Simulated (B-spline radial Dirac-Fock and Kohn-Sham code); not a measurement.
**Cross section and asymmetry of the 5p1/2 subshell of U**

System: the U atom in the configuration 1s2 2s2 2p6 3s2 3p6 3d10 4s2 4p6 4d10 4f14 5s2 5p6 5d10 5f3 6s2 6p6 6d1 7s2. The computed 5p1/2 threshold is 266.7 eV; without correlation, outer thresholds are uncertain by 1 to 2 eV. With an open shell the threshold is an average over the terms of the final ion.

Input of the calculation (task.json; shells as n, l, electrons):

```json
{"items": [{
  "Z": 92,
  "q": 0,
  "cfg": [[1, 0, 2], [2, 0, 2], [2, 1, 6], [3, 0, 2], [3, 1, 6], [3, 2, 10], [4, 0, 2], [4, 1, 6], [4, 2, 10], [4, 3, 14], [5, 0, 2], [5, 1, 6], [5, 2, 10], [5, 3, 3], [6, 0, 2], [6, 1, 6], [6, 2, 1], [7, 0, 2]],
  "A": 238,
  "rrms": 5.8571,
  "do": ["binding", "quiet", "photo", "scan"],
  "hv": [21.22, 40.81, 60, 80, 100, 150, 200, 300, 400, 600, 800, 1000, 1253.6, 1486.9, 2000, 2984.4, 4000, 5414.7, 6000, 8047.8, 9251.7, 12000, 15000, 17479.3, 22162.9, 30000, 40000, 59318.2, 80000, 100000, 150000, 200000]
}]}
```

Launch: `python xray_run.py task.json out`

Method: a relativistic central-field model (Hartree-Slater potential of the initial state, Latter tail, multipole expansion of the photon field, Dirac-Fock thresholds). Computed with a radial B-spline solver. Interchannel coupling and autoionising resonances are not included, so magnitudes near threshold are approximate.

Task: How do σ and β run from threshold to 400 eV kinetic energy?

Result: The cross section shows no minimum in this range. Its largest value, 0.138 Mb, lies 7 eV above threshold. β ranges from -0.05 (at 204.6 eV) to 1.69.

| kinetic energy (eV) | σ (Mb) | β |
| --- | --- | --- |
| 1.5 | 0.126 | 1.21 |
| 1.9 | 0.128 | 1.29 |
| 2.3 | 0.130 | 1.37 |
| 2.9 | 0.132 | 1.45 |
| 3.7 | 0.134 | 1.52 |
| 4.6 | 0.136 | 1.58 |
| 5.7 | 0.137 | 1.63 |
| 7.2 | 0.138 | 1.67 |
| 9.0 | 0.138 | 1.69 |
| 11.2 | 0.137 | 1.69 |
| 14.0 | 0.134 | 1.66 |
| 17.5 | 0.129 | 1.60 |
| 21.9 | 0.123 | 1.52 |
| 27.4 | 0.115 | 1.42 |
| 34.2 | 0.105 | 1.29 |
| 42.8 | 0.0942 | 1.15 |
| 53.5 | 0.0840 | 0.99 |
| 66.9 | 0.0741 | 0.80 |
| 83.7 | 0.0642 | 0.60 |
| 104.7 | 0.0544 | 0.38 |
| 130.9 | 0.0456 | 0.18 |
| 163.6 | 0.0381 | 0.03 |
| 204.6 | 0.0320 | -0.05 |
| 255.8 | 0.0271 | -0.03 |
| 319.9 | 0.0234 | 0.09 |
| 400.0 | 0.0203 | 0.29 |
